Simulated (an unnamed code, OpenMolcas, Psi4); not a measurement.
Computed against measured: dipole moment

6 molecules; the dipole moment in D, computed less measured. Shapes, held fixed at every level: PBE0-D4/def2-TZVP. No vibrational averaging. Dipoles are compared by magnitude; molecules under 1 D, whose direction can flip, are left out. Programs: OpenMolcas 26.06, Psi4 1.11. A level may come from different programs for different species; with the same settings they agree closely. Measured values: NIST CCCBDB.

Levels: A = revPBE/def2-SVPD; B = M06-L/def2-SVPD; C = TPSS/def2-SVPD; D = r2SCAN/def2-SVPD.

```json
{"molecule": "C3HN (cyanoacetylene)", "measured": "3.72", "A": "+0.03", "B": "+0.16", "C": "+0.09", "D": "+0.18"}
{"molecule": "CH3I (methyl iodide)", "measured": "1.62", "A": "0.00", "B": "-0.04", "C": "+0.06", "D": "+0.11"}
{"molecule": "CHCl2F (dichlorofluoromethane)", "measured": "1.29", "A": "-0.10", "B": "-0.06", "C": "-0.05", "D": "-0.04"}
{"molecule": "C2H3N (isocyanomethane)", "measured": "3.85", "A": "+0.12", "B": "+0.10", "C": "+0.10", "D": "+0.16"}
{"molecule": "C2HF3 (trifluoroethylene)", "measured": "1.40", "A": "-0.26", "B": "-0.23", "C": "-0.20", "D": "-0.20"}
{"molecule": "C2H4O (oxirane)", "measured": "1.89", "A": "-0.12", "B": "-0.10", "C": "-0.06", "D": "-0.04"}
```

(1) Which level does best on this set, which worst, and which err to one side?

Answers

(1) 
```json
{"level": "revPBE/def2-SVPD", "kind": "GGA", "mean error": "-0.055", "mean absolute error": "0.105", "worst case": "C2HF3"}
{"level": "M06-L/def2-SVPD", "kind": "meta-GGA", "mean error": "-0.028", "mean absolute error": "0.115", "worst case": "C2HF3"}
{"level": "TPSS/def2-SVPD", "kind": "meta-GGA", "mean error": "-0.010", "mean absolute error": "0.093", "worst case": "C2HF3"}
{"level": "r2SCAN/def2-SVPD", "kind": "meta-GGA", "mean error": "+0.028", "mean absolute error": "0.122", "worst case": "C2HF3"}
```

On this set TPSS/def2-SVPD has the smallest mean absolute error and r2SCAN/def2-SVPD the largest. M06-L/def2-SVPD is too low in 4 of 6. The tabulated value of C2HF3 is in doubt (older tables, estimates, or at odds with other calculations) and kept here. Over the 5 molecules whose values aren't doubted the mean absolute errors are A 0.074; B 0.092; C 0.072; D 0.106. The smallest two are near a tie. The largest two are near a tie. For atoms past krypton def2 sets carry core potentials with scalar relativity. The set is small.

Cost: PBE0-D4/def2-TZVP vibrational analysis in the unnamed code (5 runs, 5 to 7 atoms), 14 to 42 s each on 2 to 4 threads. The times give a sense of scale. Some hosts were shared with other jobs. One program was a development build of the unnamed code.
